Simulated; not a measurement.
Species: CH₅AlN, SMILES `[CH3][Al-][NH2]` (charge -1, multiplicity 1).

### Question
Give a relaxed geometry from PBE0-D3(BJ)/def2-TZVPD run with an electronic-structure code.

### Answer
This is not unique; one that fits is the end point of this relaxation (other conformers can exist; outside a Z-matrix the atoms follow the SMILES, hydrogens last).
Bonds (Å): C1–Al2 2.050, C1–H4 1.096, C1–H5 1.102, C1–H6 1.102, Al2–N3 1.845, N3–H7 1.009, N3–H8 1.014. Bond angles (°): Al2–C1–H4 114.1, Al2–C1–H5 109.9, Al2–C1–H6 110.1, H4–C1–H5 107.6, H4–C1–H6 107.7, H5–C1–H6 107.2, C1–Al2–N3 98.0, Al2–N3–H7 124.2, Al2–N3–H8 126.0, H7–N3–H8 109.8.
